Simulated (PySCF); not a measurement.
## Nd(C7H7) at several levels of theory

Computed with PySCF 2.14.0 (density fitting, no spin-orbit coupling) at the geometry relaxed with TPSS:

```xyz
15
Nd(C7H7) (singlet in the valence; each metal's 4f electrons, 3 of them, lie in its core potential, out of spins and levels)
Nd    0.0000    0.0000   -0.5746
C     1.6588    0.0000    1.2978
C     1.0342    1.2969    1.2978
C    -0.3691    1.6172    1.2978
C    -1.4945    0.7197    1.2978
C    -1.4945   -0.7197    1.2978
C    -0.3691   -1.6172    1.2978
C     1.0342   -1.2969    1.2978
H     2.7543    0.0000    1.2489
H     1.7173    2.1533    1.2489
H    -0.6128    2.6852    1.2489
H    -2.4815    1.1951    1.2489
H    -2.4815   -1.1950    1.2489
H    -0.6129   -2.6852    1.2489
H     1.7172   -2.1534    1.2489
```

```
level                                                 basis    state  HOMO (eV)  gap (eV)  charge on Nd1 (e)  population of f-type functions on Nd1 (polarisation alone where 4f lies in the core)  dipole about the centre of mass (D)  largest force component (eV/Å)
 TPSS     Nd lcecp-1-SVP with ECP49, C def2-SVP, H def2-SVP  singlet      -3.27      1.37               0.50                                                                                  0.05                                 7.26                            0.02
 PBE0                                              the same  singlet      -4.12      2.60               0.57                                                                                  0.05                                 7.51                            0.47
 TPSS  Nd lcecp-1-TZVP with ECP49, C def2-TZVP, H def2-TZVP  singlet      -3.30      1.34               0.96                                                                                  0.04                                 7.64                            0.32
```

In the lcecp rows the 4f levels are missing from HOMO and gap, and the state counts the valence alone.

Charges are Mulliken's, which hang on the basis. The relaxation used the grid (50, 194), these runs (75, 302) or, all-electron (x2c bases, spin-free X2C Hamiltonian), (99, 590).

Task: A further run in the first row's basis gives HOMO (eV) -3.40, gap (eV) 1.78, charge on Nd1 (e) 0.57, population of f-type functions on Nd1 (polarisation alone where 4f lies in the core) 0.05, dipole about the centre of mass (D) 7.61, largest force component (eV/Å) 0.15. Which level was it?
A. CAM-B3LYP
B. r2SCAN
C. B3LYP

Result: B. The others give HOMO -5.08 eV (CAM-B3LYP); -3.91 eV (B3LYP).

In the first row's basis the gap widens with exact exchange: 1.4 to 1.8 eV for TPSS, r2SCAN (none); 2.1 to 2.6 eV for B3LYP, PBE0 (a fixed share); 4.1 eV for CAM-B3LYP (rising or full at long range).

No frequency check is given that shows the relaxed geometry to be a minimum. An lcecp potential fixes the number of 4f electrons, so in runs with it no electron can move into or out of that shell.

Run times: 5 timed runs behind this (inputs of 15 atoms) needed 11 to 74 s of wall time each (median 17 s), on 4 threads of Arm Neoverse V1. The hosts were shared with other jobs.
